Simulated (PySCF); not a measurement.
## Trend along the halogens: MTe molecules

CCSD(T) with double-zeta basis sets in PySCF, for the lowest determinant that a PBE0 search found; no spin–orbit coupling. De refers to high-spin ground-configuration atoms.

```tsv
M	basis	reference, frozen orbitals	state (unpaired electrons)	Re (Å)	ωe (cm⁻¹)	De (eV)
F	def2-SVP	UHF, 5	doublet (π ↑)	1.952	617	2.77
Cl	def2-SVP	UHF, 9	doublet (π ↑)	2.382	369	2.04
I	cc-pVDZ-PP	UHF, 8	doublet (π ↑)	2.726	202	1.56
At	def2-SVP	UHF, 8	doublet (π ↑)	2.821	174	1.46
```

The shortest bond is that of TeF (1.952 Å), the longest that of TeAt (2.821 Å).

The rows differ in basis set, which adds steps of its own.

Down a group the atoms grow and get heavier, so bonds lengthen and wavenumbers fall; this series shows no clear exception.

Correlated steps freeze the inner cores (5 to 9 orbitals); shallow outer-core shells are correlated. Correlated levels converge slowly with the basis: in double zeta they bind strong bonds too weakly, by up to about 1 eV, and carry superposition errors of some tenths. These are scalar-relativistic numbers at best; spin–orbit coupling would shift them, the dissociation energy most. States were picked by a PBE0 search and need not be the measured ground states.
